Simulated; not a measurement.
The gradient vanishes at this geometry of Al2(mu-F)2F4 (point group D2h).

```xyz
8

Al     1.3460     0.0197     0.3204
Al    -1.3461    -0.0195    -0.3205
F      2.4154    -0.5651    -0.7856
F      1.7862     0.6259     1.7858
F      0.0978     1.0810    -0.4769
F     -0.0978    -1.0808     0.4770
F     -2.4156     0.5652     0.7854
F     -1.7860    -0.6263    -1.7857
```
Charge 0, spin multiplicity 1.

Q: Is this stationary point a minimum or a saddle point for PBE/def2-TZVP, restricted? Give the evidence from the Hessian.

A: Minimum. Modes (cm⁻¹): 52, 92, 162, 164, 185, 200 (the lowest ones).
